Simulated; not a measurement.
Reaction (ligand exchange at the Si–F bond): `F[SiH](F)Br` + `O=CO` → `O=CO[SiH](F)Br` + H–F

Gas-phase electronic energies from the program, PBE0-D4/def2-TZVP geometries. CCSD(T)/CBS is the MP2 limit (def2-TZVPP, def2-QZVPP) plus CCSD(T) − MP2 in def2-TZVPP, frozen cores. This one scheme is used for every species. DFT in def2-TZVPP. For Br outer-core shells are correlated without core-valence functions, which leaves a few kJ/mol of doubt a bond. Scalar relativity is left out up to krypton. Each species was taken in one conformer, which may not be the lowest.

(1) Is it downhill or uphill in electronic energy at CCSD(T)/CBS, and by how much? (Best estimate.)

(2) What do these levels give: PBE0-D4, ωB97X-V, ωB97M-V, HF/def2-TZVPP, CCSD(T)/def2-TZVPP, MP2/def2-QZVPP? (Estimate.)

Largest T1 diagnostic among the species: 0.016.

Results:

(1) The calculation gave: Uphill: ΔE = +54.8 kJ/mol.

(2) The calculation gave: PBE0-D4 59.8, ωB97X-V 61.9, ωB97M-V 61.3, HF/def2-TZVPP 69.5, CCSD(T)/def2-TZVPP 56.5, MP2/def2-QZVPP 54.1 kJ/mol.

From PBE to PBE0 (25 % exact exchange), in def2-TZVPP and without D4, ΔE moves by −3.0 kJ/mol. The D4 term adds −10.1 kJ/mol with B3LYP and −5.7 kJ/mol with PBE0; it sums over pairs of atoms, weighted by their polarisabilities, and B3LYP, whose exchange is more repulsive, gets the larger term.

B3LYP here is the variant with VWN-RPA as its local correlation; programs differ in this.

Wall times of runs on species here (2 to 8 atoms): PBE0-D4/def2-TZVPP single point (4 runs), 0.15 to 4.6 s each on 2 to 4 threads; CCSD(T)/def2-QZVPP single point (2 runs), 0.75 s to 8 min each on 2 threads. They ran on AMD EPYC or Arm Neoverse V1 (where recorded). Some hosts were shared with other jobs. The program was a development build.
